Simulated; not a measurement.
`COc1ccc(-c2ccc(-c3ccc(-c4ccc(-c5ccc(-c6ccc(C(F)=C(F)F)cc6)o5)o4)o3)o2)cc1`. Charge 0, multiplicity 1. Geometry r2SCAN-D4/def2-SVP; atoms count from 1.

```xyz
58

C     5.583    3.878  -10.588
O     5.056    2.722   -9.975
C     4.527    2.836   -8.734
C     4.467    4.034   -8.002
C     3.899    4.039   -6.728
C     3.379    2.866   -6.150
C     2.793    2.887   -4.826
C     2.591    3.881   -3.885
C     1.961    3.274   -2.768
C     1.812    1.938   -3.090
C     1.262    0.821   -2.394
C     1.120   -0.517   -2.716
C     0.493   -1.132   -1.603
C     0.289   -0.133   -0.668
C    -0.292   -0.120    0.633
C    -0.505    0.883    1.563
C    -1.133    0.269    2.676
C    -1.265   -1.072    2.360
C    -1.807   -2.190    3.060
C    -1.923   -3.533    2.747
C    -2.554   -4.142    3.859
C    -2.790   -3.145    4.790
C    -3.396   -3.129    6.101
C    -3.872   -4.318    6.693
C    -4.458   -4.306    7.952
C    -4.595   -3.103    8.677
C    -5.221   -3.160    9.990
F    -5.600   -4.385   10.409
C    -5.486   -2.161   10.856
F    -5.202   -0.891   10.644
F    -6.063   -2.347   12.020
C    -4.118   -1.911    8.088
C    -3.532   -1.927    6.829
O    -2.331   -1.955    4.293
O    -0.753   -1.309    1.117
O     0.756    1.056   -1.149
O     2.315    1.704   -4.334
C     3.449    1.671   -6.901
C     4.012    1.656   -8.169
H     6.424    4.299  -10.008
H     5.948    3.567  -11.575
H     4.811    4.658  -10.717
H     4.859    4.966   -8.412
H     3.862    4.980   -6.173
H     2.866    4.928   -3.988
H     1.650    3.743   -1.837
H     1.437   -0.982   -3.647
H     0.216   -2.178   -1.484
H    -0.235    1.929    1.440
H    -1.455    0.736    3.604
H    -1.588   -4.002    1.824
H    -2.810   -5.194    3.967
H    -3.779   -5.267    6.159
H    -4.818   -5.238    8.390
H    -4.204   -0.962    8.617
H    -3.170   -0.995    6.391
H     3.052    0.748   -6.472
H     4.068    0.735   -8.755
```

Single mean-field runs in def2-SVP are fitted with def2-universal-jkfit.

Estimate the Mulliken populations of the heavy atoms from the PBE0/def2-SVP orbitals of the program.


| atom | charge (e) |
| --- | --- |
| C1 | 0.11 |
| O2 | -0.34 |
| C3 | 0.22 |
| C4 | -0.10 |
| C5 | -0.03 |
| C6 | -0.01 |
| C7 | 0.19 |
| C8 | -0.08 |
| C9 | -0.06 |
| C10 | 0.15 |
| C11 | 0.17 |
| C12 | -0.06 |
| C13 | -0.06 |
| C14 | 0.16 |
| C15 | 0.16 |
| C16 | -0.06 |
| C17 | -0.06 |
| C18 | 0.17 |
| C19 | 0.16 |
| C20 | -0.06 |
| C21 | -0.07 |
| C22 | 0.19 |
| C23 | -0.01 |
| C24 | -0.02 |
| C25 | -0.02 |
| C26 | -0.04 |
| C27 | 0.18 |
| F28 | -0.21 |
| C29 | 0.33 |
| F30 | -0.16 |
| F31 | -0.15 |
| C32 | -0.02 |
| C33 | -0.01 |
| O34 | -0.27 |
| O35 | -0.27 |
| O36 | -0.27 |
| O37 | -0.27 |
| C38 | -0.01 |
| C39 | -0.04 |
Mulliken values depend strongly on the basis.

And the Mayer bond orders between heavy atoms (over 0.3, the first 40 of 44)?

C1–O2 0.95 (1.41 Å); O2–C3 1.12 (1.35 Å); C3–C4 1.30 (1.41 Å); C3–C39 1.34 (1.41 Å); C4–C5 1.40 (1.39 Å); C5–C6 1.37 (1.41 Å); C6–C7 1.08 (1.45 Å); C6–C38 1.31 (1.41 Å); C7–C8 1.50 (1.38 Å); C7–O37 1.10 (1.37 Å); C8–C9 1.22 (1.42 Å); C9–C10 1.46 (1.38 Å); C10–C11 1.08 (1.43 Å); C10–O37 1.13 (1.36 Å); C11–C12 1.46 (1.38 Å); C11–O36 1.12 (1.36 Å); C12–C13 1.21 (1.42 Å); C13–C14 1.46 (1.38 Å); C14–C15 1.09 (1.43 Å); C14–O36 1.12 (1.37 Å); C15–C16 1.45 (1.38 Å); C15–O35 1.12 (1.36 Å); C16–C17 1.21 (1.42 Å); C17–C18 1.46 (1.38 Å); C18–C19 1.09 (1.43 Å); C18–O35 1.12 (1.36 Å); C19–C20 1.45 (1.38 Å); C19–O34 1.14 (1.36 Å); C20–C21 1.23 (1.42 Å); C21–C22 1.49 (1.38 Å); C22–C23 1.09 (1.44 Å); C22–O34 1.10 (1.37 Å); C23–C24 1.34 (1.41 Å); C23–C33 1.32 (1.41 Å); C24–C25 1.42 (1.39 Å); C25–C26 1.33 (1.41 Å); C26–C27 1.04 (1.46 Å); C26–C32 1.33 (1.41 Å); C27–F28 1.04 (1.35 Å); C27–C29 1.62 (1.35 Å).
